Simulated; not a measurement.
A set of 12 reactions (isomerisation), with CCSD(T)/CBS values in kJ/mol:

```csv
reaction,ΔE
`C=C(F)C[SiH3]` → `C/C=C(\F)[SiH3]`,10.3
`C[SiH2]C(F)S` → `C[Si](C)(F)S`,-364.4
`CC1(C)COC1=O` → `C=CCOC(C)=O`,17.4
`BC(C)[SiH2]S` → `CBS[SiH2]C`,-139.8
`C=C(F)C[SiH3]` → `FC/C=C/[SiH3]`,17.4
`C[SiH2]C(F)S` → `FCSC[SiH3]`,36.6
`NC(O)(F)O[SiH3]` → `NC(O)(F)[SiH2]O`,3.6
`OC1(F)C=N[SiH2]1` → `FC1N=C[SiH2]O1`,-154.4
`CBN[SiH3]` → `B[SiH2]CN`,309.2
`OCOB[SeH]` → `C[Se]B(O)O`,-226.8
`[CH3][Sn]([F])([F])[SH]` → `C[S][SnH]([F])[F]`,60.0
`OC1(F)C=N[SiH2]1` → `FC1([SiH3])N=CO1`,74.1
```

Isolated molecules relaxed with PBE0-D4/def2-TZVP; ΔE leaves out vibrations. CCSD(T)/CBS adds triple-zeta CCSD(T) − MP2 to the extrapolated MP2 energy (def2 sets, frozen cores). Double bonds are as drawn, so ΔE can hold a change between cis and trans. Functionals use def2-TZVPP. B3LYP here is the variant with VWN-RPA as its local correlation; programs differ in this. Elements past krypton have def2 core potentials. For Se, Sn outer-core shells are correlated without core-valence functions, which leaves a few kJ/mol of doubt a bond. Scalar relativity is left out up to krypton. Each species was taken in one conformer, which may not be the lowest.

Q: Give the mean, mean absolute and largest difference (level minus CCSD(T)/CBS, kJ/mol) for: PBE-D4, r2SCAN-D4, PBE0-D4, ωB97X-V, PBE, r2SCAN, B3LYP, MP2/def2-TZVPP, SCS-MP2/def2-TZVPP, CCSD/def2-TZVPP, CCSD(T)/def2-TZVPP, SCS-MP2/def2-QZVPP, HF/CBS(def2), MP2/CBS(def2). (Estimate.)

A: the program gave:
```
             level  mean  mean absolute  largest
            PBE-D4   2.0            9.0     25.1
         r2SCAN-D4   0.6            4.2     -9.4
           PBE0-D4   1.9            5.4     13.8
           ωB97X-V   2.1            5.9     13.2
               PBE   1.5            8.9     25.3
            r2SCAN   0.4            4.0     -9.4
             B3LYP  -0.8            5.0    -17.9
    MP2/def2-TZVPP   0.6            5.7     14.2
SCS-MP2/def2-TZVPP   0.4            3.1      6.7
   CCSD/def2-TZVPP   0.8            2.1      9.1
CCSD(T)/def2-TZVPP   1.0            2.4      7.0
SCS-MP2/def2-QZVPP  -0.4            2.7      6.7
      HF/CBS(def2)  -2.8            9.9    -28.2
     MP2/CBS(def2)  -0.4            5.5    -14.1
```

The largest T1 diagnostic in the set is 0.015, for `FC1([SiH3])N=CO1` (customary mark 0.02).

CCSD(T)/CBS is a level of theory with its own doubt, and the functionals carry their triple-zeta basis error, so these figures describe this set and don't rank the functionals.

Wall-clock times of runs on species here (9 to 15 atoms): PBE-D4/def2-TZVPP single point (21 runs), 1.1 to 11 s each on 2 to 4 threads, plus one NVIDIA H100 GPU for 2 of the runs; r2SCAN-D4/def2-TZVPP single point (21 runs), 1.9 to 14 s each on 2 to 4 threads, plus one NVIDIA H100 GPU for 2 of the runs; PBE0-D4/def2-TZVP relaxation (21 runs), 14 s to 3.1 min each on 2 to 4 threads, plus one NVIDIA H100 GPU for 4 of the runs; CCSD(T)/def2-TZVPP single point (21 runs), 3.8 s to 12 min each on 2 to 4 threads, plus one NVIDIA H100 GPU for 4 of the runs. They ran on various AMD EPYC, Arm Neoverse and Intel Xeon processors (where recorded). Some hosts and some GPUs were shared, and the program was a development build.
